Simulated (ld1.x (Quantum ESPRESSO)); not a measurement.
# Scattering properties, TM potential for Ca (Z = 20)

- Element: calcium
- Generator: ld1.x (Quantum ESPRESSO) 7.5
- Type: norm-conserving Troullier–Martins (Kleinman–Bylander form)
- Functional: PBEsol
- Relativity: scalar-relativistic
- Frozen core: [Ar]
- Valence charge: 2
- Reference configuration: 3d0 4s1 4p0 (charge +1)
- Partial waves: 4p (bound, empty): rc 2.65 bohr; 3d (bound, empty): rc 2.35 bohr; 4s (bound): rc 2.50 bohr
- Local potential: the s channel
- Core correction: none

The phase is arctan(r·u′/u) with u = r·R(r), unwrapped; energies in Ry, scanned from -3 to 5 Ry. A pole is an energy at which the radial function vanishes at the test radius. The pseudo phase is shifted by a multiple of π to meet the all-electron one at the reference energy, and phase errors are pseudo minus all-electron; the curves can meet again beyond the range given. Levels narrower than the energy grid can be missing from the lists of poles.

```
channel  radius (bohr)  reference energy (Ry)  poles, all-electron  poles, pseudo  unbroken range about the reference energy with phases within 0.05 rad  phase error 1 Ry above the reference energy (rad)
      s           2.89                  -0.66                 1.63     0.86, 3.75                                                              below 0.0                                             -0.069
      p           2.89                  -0.43          -2.49, 2.42           2.47                                                            -2.1 to 3.9                                             -0.036
      d           2.89                  -0.61          -0.30, 3.57          -0.27                                                              below 0.0                                             +0.094
```

Note: ghost state, extra bound levels that the all-electron valence spectrum of the same l lacks: p at -106.7 eV. A true bound ghost makes a file unfit for plane-wave use.

Phases in the d channel:

```csv
E (Ry),all-electron,pseudo
-3.00,1.353,1.357
-2.52,1.328,1.333
-2.04,1.290,1.297
-1.56,1.221,1.234
-1.08,1.028,1.050
-0.60,-0.951,-0.951
-0.12,-1.688,-1.653
0.36,-1.885,-1.795
0.84,-2.180,-1.917
1.32,-3.152,-2.101
1.80,-4.191,-2.513
2.28,-4.484,-3.424
2.76,-4.604,-4.102
3.24,-4.675,-4.367
3.72,-4.727,-4.492
4.20,-4.774,-4.565
4.68,-4.823,-4.613
```

Timing: the calculation behind this took 2.3 s of wall time on one thread (processor not recorded).
